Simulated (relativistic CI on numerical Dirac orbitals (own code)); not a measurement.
Line list: Forbidden lines, At81+

Method of calculation: Dirac-Coulomb-Breit CI, separate exchange-only KLI orbitals for each configuration, model QED (radiative potential, 1s self-energy scaled to tabulated hydrogen-like ionisation energies), unscaled Slater integrals (own radial code, finite nucleus).

CI space (outside the closed core 1s2): 2s2, 2s 2p, 2p2, 2p 3s, 2p 3p, 2s 3s, 2s 3p, 2s 3d, 2s 4s, 2s 4p, 2s 4d, 2s 4f, 2s 5s, 2s 5p, 3s2, 2s 5d, 2s 5f, 2s 5g, 3s 3p, 3p2. Levels of other configurations are missing.

```tsv
λ vac (Å)	Lower	Upper	Type	A (s⁻¹)	gf	Branching (%)
0.5446	2s 2p 3P°_1 [3]	2s 5f 3F°_3 [59]	E2	9.58e+12	2.98e-03	2.7
0.5995	2s 2p 3P°_1 [3]	2s 4f 3F°_3 [45]	E2	1.38e+13	5.21e-03	2.1
0.6196	2s 2p 3P°_2 [5]	2s 5f 3F°_4 [61]	E2	1.19e+13	6.15e-03	3.5
0.6230	2s 2p 1P°_1 [6]	2s 5f 1F°_3 [63]	E2	1.01e+13	4.11e-03	3.0
0.6909	2s 2p 3P°_2 [5]	2s 4f 3F°_4 [47]	E2	1.76e+13	1.13e-02	2.7
0.6951	2s 2p 1P°_1 [6]	2s 4f 1F°_3 [48]	E2	1.49e+13	7.53e-03	2.3
0.7765	2s 2p 3P°_0 [2]	2s 3p 3P°_2 [19]	E2	1.74e+12	7.86e-04	12.1
0.7784	2s 2p 3P°_1 [3]	2s 3p 3P°_2 [19]	E2	2.70e+12	1.22e-03	18.8
0.9429	2s 2p 3P°_2 [5]	2s 3p 3P°_2 [19]	E2	2.62e+12	1.75e-03	18.3
0.9508	2s 2p 1P°_1 [6]	2s 3p 3P°_2 [19]	E2	1.04e+12	7.04e-04	7.2
1.0068	2s 2p 3P°_2 [5]	2s 3p 3P°_0 [14]	E2	7.41e+12	1.13e-03	95.1
1.0158	2s 2p 1P°_1 [6]	2s 3p 3P°_0 [14]	M1	2.76e+11	4.27e-05	3.5
4.4616	2s 2p 3P°_1 [3]	2s 2p 3P°_2 [5]	M1	9.64e+10	1.44e-03	98.2
```

Terms are leading LS components. Brackets give the number of a level in order of energy, since labels repeat. The list gives strong lines, with weight on those to low levels, among the lowest 66 of 76 levels, so that lines to higher ones, which can be the strongest, are missing. Levels whose partners in the same complex of configurations lie outside the list can be far off, and so can their lines. Rates are taken at the computed energies, electric ones in the length gauge.

At this charge energies of transitions that change n are usually good to better than 1 %, and those within a shell (Δn = 0) to a few per cent.

LS names give the leading component of a level, which can be under half, so a name can repeat, a term be missing and a line seem to break the LS rules.

Timing: the run behind this needed 0.9 s of wall time on one thread (processor not recorded).
